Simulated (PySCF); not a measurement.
## Predicted spectroscopic data

- shieldings: GIAO PBE0/pcSseg-1
- GFN2-xTB structure
- run in PySCF 2.14
- no solvent model, no relativistic terms, a single conformation, one averaged value for each set of equivalent atoms

Chemical shifts δ = σref − σ; 1H (31.72 ppm) and 13C (186.93 ppm) vs TMS, all at this level. Splittings of carbon signals by F and P are missing where no couplings were computed. Where no couplings were computed, multiplicities follow the n + 1 count of equivalent neighbours, and m marks all less simple cases (inequivalent or close neighbours, rings, F or P nearby). Shifts are as computed. Against solution values, carbons near 30 ppm lie about +3 ppm off and those near 130 ppm about +5 ppm. Of 1211 compounds with measured shifts, 218 miss one by over three times the rms of a fit or turn the order of signals round; such compounds aren't used in these exercises.

**1.** `O=C([C@@]1(F)C(C)(C)C1)F`, C6H8F2O. 1H NMR (600 MHz, computed): δ 1.54 (s, 3H), 1.42 (s, 3H), 1.42 (m, 1H), 1.39 (m, 1H). 13C{1H} NMR (computed): δ 172.3 (C), 81.5 (C), 36.3 (C), 34.1 (CH2), 22.1 (CH3), 20.3 (CH3).

**2.** `CC1=CCOCC1(F)F`, C6H8F2O. 1H NMR (600 MHz, computed): δ 6.06 (m, 1H), 4.31 (m, 2H), 4.10 (m, 2H), 2.09 (s, 3H). 13C{1H} NMR (computed): δ 139.4, 137.3, 120.0, 74.8, 69.4, 17.7.

Timing: of two timed runs behind this (PBE0/pcSseg-1 NMR shielding; inputs of 17 atoms), the shorter needed 39 s of wall time and the longer 51 s, on one thread of Arm Neoverse N1 or Arm Neoverse V1. The hosts were shared with other jobs.
